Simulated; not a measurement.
`c1sc(-c2sc(-c3sc(-c4sc(-c5sc(-c6sc(-c7scc8c7OCCO8)c7c6OCCO7)c6c5OCCO6)c5c4OCCO5)c4c3OCCO4)c3c2OCCO3)c2c1OCCO2`. The state is a triplet with charge 0. Geometry r2SCAN-D4/def2-SVP, that of the neutral singlet; atoms count from 1.

```xyz
93

C     1.261   11.037   -0.380
S     1.408    9.474   -1.098
C     2.584    8.944    0.083
C     3.140    7.618    0.056
S     2.165    6.217   -0.323
C     3.502    5.110   -0.093
C     3.349    3.695   -0.287
S     1.899    2.854    0.212
C     2.478    1.311   -0.375
C     1.662    0.135   -0.292
S    -0.079    0.241   -0.464
C    -0.298   -1.478   -0.200
C    -1.582   -2.103   -0.195
S    -1.807   -3.822    0.072
C    -3.550   -3.708   -0.091
C    -4.376   -4.875    0.004
S    -3.808   -6.429   -0.576
C    -5.277   -7.249   -0.083
C    -5.488   -8.651   -0.286
S    -6.974   -9.466    0.160
C    -6.408  -10.993   -0.423
C    -5.138  -10.891   -0.940
C    -4.616   -9.566   -0.863
O    -3.377   -9.234   -1.319
C    -2.845  -10.228   -2.190
C    -3.044  -11.612   -1.601
O    -4.428  -11.920   -1.481
C    -6.153   -6.330    0.480
C    -5.651   -5.002    0.542
O    -6.342   -3.990    1.127
C    -7.417   -4.464    1.929
C    -8.202   -5.537    1.199
O    -7.379   -6.675    0.959
C    -3.923   -2.389   -0.327
C    -2.821   -1.496   -0.372
O    -2.962   -0.163   -0.599
C    -4.311    0.269   -0.444
C    -5.253   -0.688   -1.148
O    -5.199   -1.981   -0.555
C     0.943   -2.080   -0.017
C     2.042   -1.181   -0.055
O     3.318   -1.583    0.179
C     3.374   -2.873    0.777
C     2.442   -3.837    0.068
O     1.090   -3.413    0.211
C     3.757    1.457   -0.901
C     4.244    2.795   -0.850
O     5.438    3.155   -1.387
C     6.277    2.031   -1.630
C     5.500    0.930   -2.324
O     4.452    0.450   -1.491
C     4.640    5.815    0.271
C     4.442    7.226    0.331
O     5.451    8.091    0.607
C     6.547    7.448    1.248
C     6.907    6.161    0.530
O     5.828    5.235    0.580
C     2.841    9.969    0.982
C     2.095   11.160    0.708
O     2.195   12.275    1.481
C     3.334   12.236    2.334
C     3.449   10.886    3.012
O     3.671    9.858    2.052
H     0.583   11.788   -0.782
H    -7.027  -11.886   -0.356
H    -1.776  -10.001   -2.311
H    -3.341  -10.164   -3.177
H    -2.558  -11.666   -0.607
H    -2.605  -12.380   -2.254
H    -7.025   -4.873    2.881
H    -8.053   -3.595    2.149
H    -9.053   -5.885    1.802
H    -8.578   -5.139    0.238
H    -4.371    1.277   -0.879
H    -4.564    0.324    0.632
H    -4.983   -0.754   -2.220
H    -6.295   -0.347   -1.063
H     3.096   -2.806    1.846
H     4.418   -3.210    0.700
H     2.704   -3.892   -1.006
H     2.505   -4.844    0.506
H     7.104    2.387   -2.261
H     6.688    1.657   -0.673
H     5.080    1.314   -3.274
H     6.148    0.069   -2.544
H     7.386    8.157    1.225
H     6.288    7.231    2.302
H     7.766    5.671    1.012
H     7.163    6.378   -0.525
H     3.200   13.038    3.075
H     4.251   12.439    1.748
H     4.306   10.863    3.701
H     2.525   10.674    3.583
```

Single mean-field runs in def2-SVP are fitted with def2-universal-jkfit. At PBE0-D4/def2-SVP a singlet of charge 0 lies 1.78 eV below the triplet at the same geometry.

Problem. Estimate the Mulliken populations of the heavy atoms from the PBE0/def2-SVP orbitals of the program.

Solution. 
```json
{"atom": "C1", "charge (e)": "-0.17", "spin (α − β)": "0.02"}
{"atom": "S2", "charge (e)": "0.12", "spin (α − β)": "0.00"}
{"atom": "C3", "charge (e)": "-0.21", "spin (α − β)": "-0.02"}
{"atom": "C4", "charge (e)": "-0.19", "spin (α − β)": "0.07"}
{"atom": "S5", "charge (e)": "0.16", "spin (α − β)": "0.01"}
{"atom": "C6", "charge (e)": "-0.19", "spin (α − β)": "-0.06"}
{"atom": "C7", "charge (e)": "-0.18", "spin (α − β)": "0.18"}
{"atom": "S8", "charge (e)": "0.15", "spin (α − β)": "0.02"}
{"atom": "C9", "charge (e)": "-0.18", "spin (α − β)": "-0.08"}
{"atom": "C10", "charge (e)": "-0.17", "spin (α − β)": "0.34"}
{"atom": "S11", "charge (e)": "0.15", "spin (α − β)": "0.04"}
{"atom": "C12", "charge (e)": "-0.12", "spin (α − β)": "0.13"}
{"atom": "C13", "charge (e)": "-0.12", "spin (α − β)": "0.17"}
{"atom": "S14", "charge (e)": "0.15", "spin (α − β)": "0.04"}
{"atom": "C15", "charge (e)": "-0.17", "spin (α − β)": "0.34"}
{"atom": "C16", "charge (e)": "-0.19", "spin (α − β)": "-0.07"}
{"atom": "S17", "charge (e)": "0.17", "spin (α − β)": "0.02"}
{"atom": "C18", "charge (e)": "-0.13", "spin (α − β)": "0.21"}
{"atom": "C19", "charge (e)": "-0.15", "spin (α − β)": "-0.08"}
{"atom": "S20", "charge (e)": "0.14", "spin (α − β)": "0.01"}
{"atom": "C21", "charge (e)": "-0.18", "spin (α − β)": "0.12"}
{"atom": "C22", "charge (e)": "0.20", "spin (α − β)": "-0.05"}
{"atom": "C23", "charge (e)": "0.13", "spin (α − β)": "0.11"}
{"atom": "O24", "charge (e)": "-0.35", "spin (α − β)": "0.01"}
{"atom": "C25", "charge (e)": "0.14", "spin (α − β)": "0.00"}
{"atom": "C26", "charge (e)": "0.13", "spin (α − β)": "0.00"}
{"atom": "O27", "charge (e)": "-0.35", "spin (α − β)": "0.00"}
{"atom": "C28", "charge (e)": "0.11", "spin (α − β)": "-0.09"}
{"atom": "C29", "charge (e)": "0.22", "spin (α − β)": "0.15"}
{"atom": "O30", "charge (e)": "-0.33", "spin (α − β)": "0.02"}
{"atom": "C31", "charge (e)": "0.13", "spin (α − β)": "0.00"}
{"atom": "C32", "charge (e)": "0.14", "spin (α − β)": "0.00"}
{"atom": "O33", "charge (e)": "-0.35", "spin (α − β)": "-0.01"}
{"atom": "C34", "charge (e)": "0.22", "spin (α − β)": "-0.05"}
{"atom": "C35", "charge (e)": "0.10", "spin (α − β)": "0.16"}
{"atom": "O36", "charge (e)": "-0.35", "spin (α − β)": "0.03"}
{"atom": "C37", "charge (e)": "0.14", "spin (α − β)": "0.00"}
{"atom": "C38", "charge (e)": "0.13", "spin (α − β)": "0.00"}
{"atom": "O39", "charge (e)": "-0.33", "spin (α − β)": "0.01"}
{"atom": "C40", "charge (e)": "0.10", "spin (α − β)": "0.18"}
{"atom": "C41", "charge (e)": "0.22", "spin (α − β)": "-0.07"}
{"atom": "O42", "charge (e)": "-0.33", "spin (α − β)": "0.00"}
{"atom": "C43", "charge (e)": "0.13", "spin (α − β)": "0.00"}
{"atom": "C44", "charge (e)": "0.14", "spin (α − β)": "0.00"}
{"atom": "O45", "charge (e)": "-0.35", "spin (α − β)": "0.03"}
{"atom": "C46", "charge (e)": "0.18", "spin (α − β)": "0.15"}
{"atom": "C47", "charge (e)": "0.19", "spin (α − β)": "-0.08"}
{"atom": "O48", "charge (e)": "-0.33", "spin (α − β)": "-0.01"}
{"atom": "C49", "charge (e)": "0.14", "spin (α − β)": "0.00"}
{"atom": "C50", "charge (e)": "0.13", "spin (α − β)": "0.00"}
{"atom": "O51", "charge (e)": "-0.33", "spin (α − β)": "0.02"}
{"atom": "C52", "charge (e)": "0.20", "spin (α − β)": "0.07"}
{"atom": "C53", "charge (e)": "0.19", "spin (α − β)": "-0.04"}
{"atom": "O54", "charge (e)": "-0.33", "spin (α − β)": "0.00"}
{"atom": "C55", "charge (e)": "0.14", "spin (α − β)": "0.00"}
{"atom": "C56", "charge (e)": "0.14", "spin (α − β)": "0.00"}
{"atom": "O57", "charge (e)": "-0.33", "spin (α − β)": "0.01"}
{"atom": "C58", "charge (e)": "0.22", "spin (α − β)": "0.02"}
{"atom": "C59", "charge (e)": "0.16", "spin (α − β)": "-0.01"}
{"atom": "O60", "charge (e)": "-0.35", "spin (α − β)": "0.00"}
{"atom": "C61", "charge (e)": "0.13", "spin (α − β)": "0.00"}
{"atom": "C62", "charge (e)": "0.13", "spin (α − β)": "0.00"}
{"atom": "O63", "charge (e)": "-0.34", "spin (α − β)": "0.00"}
```
Mulliken values depend strongly on the basis.

Problem. Where does the spin sit?

Solution. Summed by element: C 1.73, S 0.14, O 0.12, H 0.01, of 2 unpaired in all. Largest on single atoms: C15 0.34, C10 0.34, C18 0.21.

Problem. And the Mayer bond orders between heavy atoms (over 0.3, the first 40 of 76)?

Solution. C1–S2 1.12 (1.73 Å); C1–C59 1.52 (1.38 Å); S2–C3 1.14 (1.75 Å); C3–C4 1.10 (1.44 Å); C3–C58 1.49 (1.39 Å); C4–S5 1.10 (1.75 Å); C4–C53 1.50 (1.39 Å); S5–C6 1.10 (1.75 Å); C6–C7 1.12 (1.44 Å); C6–C52 1.49 (1.39 Å); C7–S8 1.09 (1.75 Å); C7–C47 1.47 (1.39 Å); S8–C9 1.08 (1.75 Å); C9–C10 1.20 (1.43 Å); C9–C46 1.42 (1.39 Å); C10–S11 1.05 (1.75 Å); C10–C41 1.34 (1.39 Å); S11–C12 1.04 (1.75 Å); C12–C13 1.45 (1.43 Å); C12–C40 1.25 (1.39 Å); C13–S14 1.04 (1.75 Å); C13–C35 1.24 (1.39 Å); S14–C15 1.04 (1.75 Å); C15–C16 1.23 (1.43 Å); C15–C34 1.33 (1.39 Å); C16–S17 1.06 (1.75 Å); C16–C29 1.40 (1.39 Å); S17–C18 1.08 (1.75 Å); C18–C19 1.25 (1.43 Å); C18–C28 1.41 (1.39 Å); C19–S20 1.12 (1.75 Å); C19–C23 1.42 (1.39 Å); S20–C21 1.11 (1.73 Å); C21–C22 1.51 (1.38 Å); C22–C23 1.20 (1.43 Å); C22–O27 1.08 (1.36 Å); C23–O24 1.10 (1.36 Å); O24–C25 0.93 (1.43 Å); C25–C26 1.06 (1.52 Å); C26–O27 0.94 (1.42 Å).
